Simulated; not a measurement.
Basis sets compared for Ge(CF3)2Cl2 (GeC2Cl2F6). Total charge 0; singlet. Geometry r2SCAN-D4/def2-SVP. The program on 4 threads of Arm Neoverse V2 on a shared host; times are rough, and most runs start from earlier orbitals.

```xyz
11

Ge    0.705    0.225    0.096
C    -0.609   -0.017    1.582
F    -0.054    0.232    2.772
F    -1.072   -1.276    1.586
F    -1.651    0.811    1.419
C    -0.104   -0.211   -1.679
F    -1.195    0.541   -1.884
F    -0.471   -1.500   -1.717
F     0.756    0.012   -2.677
Cl    2.360   -1.082    0.430
Cl    1.336    2.265    0.072
```

Binding counts from free atoms (Ge triplet, C triplet, F doublet, Cl doublet) in the same basis, without a counterpoise term.

```tsv
level	functions	energy (Eh)	HOMO (eV)	LUMO (eV)	binding per atom (eV)	wall time
PBE-D4/def2-SVP	180	-3670.3842	-7.68	-2.03	4.23	2.9 s
PBE0-D4/def2-SVP	180	-3670.5028	-9.34	-1.20	4.00	4.8 s
```

Problem. Estimate the rows for PBE-D4/def2-TZVP (with forces), PBE0-D4/def2-TZVP.

Solution. 
| level | functions | energy (Eh) | HOMO (eV) | LUMO (eV) | binding per atom (eV) | wall time |
| --- | --- | --- | --- | --- | --- | --- |
| PBE-D4/def2-TZVP (with forces) | 370 | -3671.7819 | -7.94 | -2.37 | 4.10 | 8 s |
| PBE0-D4/def2-TZVP | 370 | -3671.8967 | -9.46 | -1.44 | 3.91 | 17 s |
